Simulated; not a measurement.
Start from `CB(C)C[SiH3]` and change one atom or group to get `BCB(C)C`.

PBE0-D4/def2-TZVP geometries, multiplicity 1. Each molecule was computed in one conformer, which needn't be the lowest.

```
                                        property  `CB(C)C[SiH3]`
           HOMO–LUMO gap (B3LYP/def2-TZVPP) / eV            7.60
             LUMO energy (B3LYP/def2-TZVPP) / eV           -0.61
           LUMO energy (ωB97M-V/def2-TZVPP) / eV            1.52
         HOMO–LUMO gap (ωB97M-V/def2-TZVPP) / eV           12.19
size of the dipole moment (B3LYP/def2-TZVPP) / D            0.69
              LUMO energy (PBE0/def2-TZVPP) / eV           -0.41
```

(1) What does the change do to each property? (Best estimate.)

Results:

(1) The program gave:
| property | `BCB(C)C` | shift |
| --- | --- | --- |
| HOMO–LUMO gap (B3LYP/def2-TZVPP) / eV | 6.58 | -1.02 |
| LUMO energy (B3LYP/def2-TZVPP) / eV | -1.72 | -1.11 |
| LUMO energy (ωB97M-V/def2-TZVPP) / eV | 0.43 | -1.09 |
| HOMO–LUMO gap (ωB97M-V/def2-TZVPP) / eV | 11.22 | -0.97 |
| size of the dipole moment (B3LYP/def2-TZVPP) / D | 0.96 | 0.27 |
| LUMO energy (PBE0/def2-TZVPP) / eV | -1.50 | -1.09 |

With PBE0 the HOMO falls by 0.10 eV and the LUMO falls by 1.09 eV, so the gap narrows by about 0.99 eV. PBE moves the HOMO by -0.09 eV and ωB97M-V by -0.13 eV. Dipoles are sizes alone; their direction can turn.

B3LYP here is the variant with VWN-RPA as its local correlation; programs differ in this.

Positive LUMOs are unbound, so they and the gaps depend on the basis.

Wall times of runs on species here (15 to 16 atoms): PBE0-D4/def2-TZVPP single point (2 runs), 3.4 to 4.3 s each; B97M-V/def2-TZVPP single point, 13 s; wB97M-V/def2-TZVPP single point (2 runs), 14 to 17 s each; PBE0-D4/def2-TZVP relaxation (2 runs), 1.7 to 2.2 min each; PBE0-D4/def2-TZVP vibrational analysis, 4.9 min. They ran on 4 threads of Arm Neoverse V1. The hosts were shared, so the times are rough. The program was a development build.
